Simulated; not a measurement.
Program: an electronic-structure code. Geometries: PBE0-D4/def2-TZVP. ΔE: electronic, gas phase. CCSD(T)/CBS is the MP2 limit (def2-TZVPP, def2-QZVPP) plus CCSD(T) − MP2 in def2-TZVPP, frozen cores. DFT in def2-TZVPP. B3LYP here is the variant with VWN-RPA as its local correlation; programs differ in this. Scalar relativity is left out up to krypton. Each species was taken in one conformer, which may not be the lowest.

`B[S][Zn][CH2]N` + `CBS` → `CBSCN` + `B[S][ZnH]`  (substitution at a C–Zn bond)

| level | ΔE (kJ/mol) | difference from CCSD(T)/CBS |
| --- | --- | --- |
| PBE-D4 | -6.0 | -0.5 |
| r2SCAN-D4 | -8.4 | -2.9 |
| PBE0-D4 | -10.0 | -4.5 |
| B3LYP-D4 | -7.4 | -1.9 |
| ωB97X-V | -11.5 | -6.0 |
| ωB97M-V | -10.4 | -4.9 |
| B2PLYP | -4.7 | 0.8 |
| PBE | -2.9 | 2.6 |
| r2SCAN | -7.8 | -2.3 |
| PBE0 | -7.5 | -2.0 |
| B3LYP | -2.3 | 3.2 |
| HF/def2-TZVPP | -15.5 | -10.0 |
| MP2/def2-TZVPP | -6.2 | -0.7 |
| SCS-MP2/def2-TZVPP | -7.0 | -1.5 |
| CCSD/def2-TZVPP | -6.8 | -1.3 |
| CCSD(T)/def2-TZVPP | -7.3 | -1.8 |
| HF/def2-QZVPP | -15.1 | -9.6 |
| MP2/def2-QZVPP | -5.0 | 0.5 |
| SCS-MP2/def2-QZVPP | -6.0 | -0.5 |
| HF/CBS(def2) | -15.1 | -9.6 |
| MP2/CBS(def2) | -4.4 | 1.1 |
| CCSD/CBS(def2) | -5.0 | 0.5 |
| CCSD(T)/CBS | -5.5 | 0 |

Largest T1 diagnostic among the species: 0.017.

From PBE to PBE0 (25 % exact exchange), in def2-TZVPP and without D4, ΔE moves by −4.6 kJ/mol. In def2-TZVPP, CCSD(T) changes the Hartree–Fock value by +8.2 kJ/mol (the triples alone add −0.5 kJ/mol) and MP2 changes it by +9.3 kJ/mol. The D4 term adds −5.1 kJ/mol with B3LYP and −2.5 kJ/mol with PBE0; it sums over pairs of atoms, weighted by their polarisabilities, and B3LYP, whose exchange is more repulsive, gets the larger term.

CCSD(T)/CBS has its own doubt, a few kJ/mol, so smaller differences from it don't rank the levels.

Wall-clock times of runs on species here (6 to 13 atoms): PBE-D4/def2-TZVPP single point (4 runs), 2 to 2.8 s each on 2 to 4 threads, plus one NVIDIA H100 GPU for one of the runs; CCSD(T)/def2-TZVPP single point (2 runs), 24 s to 2.8 min each on 2 to 4 threads. They ran on AMD EPYC 7R13 or Arm Neoverse V2 (where recorded). Some hosts and some GPUs were shared with other jobs. The program was a development build.
